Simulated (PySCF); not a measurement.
A small calculation by hand: dipole moment from atomic charges

Al(H)2(F)(NH3) (AlFH₅N), SMILES N.[F][AlH2] (of its parts, which are bonded in the computed structure), neutral, multiplicity 1. Atoms are numbered in the order given.

```xyz
8

Al     0.6206    -0.3289     0.0000
H      1.4032    -0.2847     1.3810
H      1.4032    -0.2847    -1.3810
F     -0.7984    -1.2366     0.0000
N     -0.3146     1.5027     0.0000
H     -0.9095     1.5848    -0.8203
H      0.3321     2.2864     0.0000
H     -0.9095     1.5848     0.8203
```
Charge 0, spin multiplicity 1.

Coordinates come from a B3LYP-D3(BJ)/def2-TZVP optimisation.

Charges (e) from HF/def2-TZVPD run with PySCF:

```
atom     IAO  ESP fit
----  ------  -------
Al1    1.034    1.045
H2    -0.304   -0.376
H3    -0.304   -0.376
F4    -0.667   -0.523
N5    -0.644   -0.834
H6     0.296    0.364
H7     0.294    0.337
H8     0.296    0.364
```

The dipole moment of the full density is 5.80 D.

Problem. What dipole moment does each set of point charges give, and which comes closer to that of the density?

Solution. 
μ = Σ q r, and 1 e Å = 4.8032 D.
IAO: Σ q r = (0.083, 1.300, 0.000) e Å, |μ| = 6.26 D.
ESP fit: Σ q r = (-0.277, 1.188, 0.000) e Å, |μ| = 5.86 D.
ESP fit comes closer in size. Point charges leave out the atoms' own dipoles (lone pairs, polarised bonds); fits to the potential absorb them, partitions of the density don't.
